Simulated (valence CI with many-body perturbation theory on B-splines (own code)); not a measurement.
The numbers below are computed, except where a source is named.
# Sensitivity of CI+MBPT for Db XCIII

Method: valence CI with perturbative core correlation (CI+MBPT): three valence electrons over a frozen Dirac-Fock core [Ne], radial functions for each j: 6 s, 6 p, 5 d, 3 f, 1 g, with the one-electron correlation potential Σ1 (screened to all orders), the two-electron term Σ2, the three-electron term Σ3, Breit, model QED; selected single and double excitations, second order for the rest, scaled by the run's own slope (own B-spline code, finite nucleus).

The last digits are not significant, and no measured levels were compared; by estimate large intervals hold to a few tenths of a per cent, small ones and those within an open d or f shell to about a per cent.

The reference run has the lowest level (3s^2 3p1/2) J=1/2 and an ionisation energy of 16401.9 eV. Its largest variational space holds 2878 state functions.

Levels are named by their leading jj configuration (3d3/2^4 stands for four electrons in 3d with j = 3/2), which in mixed levels can hold well under half, so a name can repeat and another be missing. Letters in brackets count levels of one name in rising energy.

Changed runs:
A. selection threshold (hartree) 2e-08 → 1e-06
B. scale of Σ1 1 → 0; scale of Σ2 1 → 0; three-electron term on → off; highest l in the core sums 6 → 3
C. Davidson tolerance 2e-05 → 0.001
D. box radius (bohr) 0.90632 → 0.27 (bad on purpose)

Excitation energies of the reference run in cm⁻¹, and shifts in cm⁻¹:

```
                     Level  Reference     A      B  C
        (3s 3p1/2^2) J=1/2    2453580     0  +4645  0
        (3s^2 3p3/2) J=3/2   17009700     0  -6682  0
(3s 3p1/2 3p3/2) J=3/2 [a]   19037400     0  -5419  0
    (3s 3p1/2 3p3/2) J=5/2   19278700  -0.1  -3392  0
(3s 3p1/2 3p3/2) J=3/2 [b]   19452000  -0.1  -2309  0
    (3s 3p1/2 3p3/2) J=1/2   19663300     0  +1236  0
        (3s^2 3d3/2) J=3/2   20066400     0  +4471  0
(3s 3p1/2 3d3/2) J=3/2 [a]   21663600  -0.1   -246  0
    (3s 3p1/2 3d3/2) J=5/2   21924300  -0.1  +2084  0
     (3p1/2^2 3p3/2) J=3/2   21957200  -0.1  +3592  0
    (3s 3p1/2 3d3/2) J=1/2   22303400  -0.1  +6754  0
(3s 3p1/2 3d3/2) J=3/2 [b]   22497500     0  +8815  0
    Ionisation energy (eV)    16401.9     0   -1.7  0
```

No effect on these energies: C.

Run D: It gave no result. The program said: "need at least one array to concatenate".

Cost: 5 timed runs behind this (1 unconverged or failed) lasted 4.2 to 8.9 s of wall time each (median 8.2 s), on one thread of Arm Neoverse V1. The hosts were shared, so the times are rough.
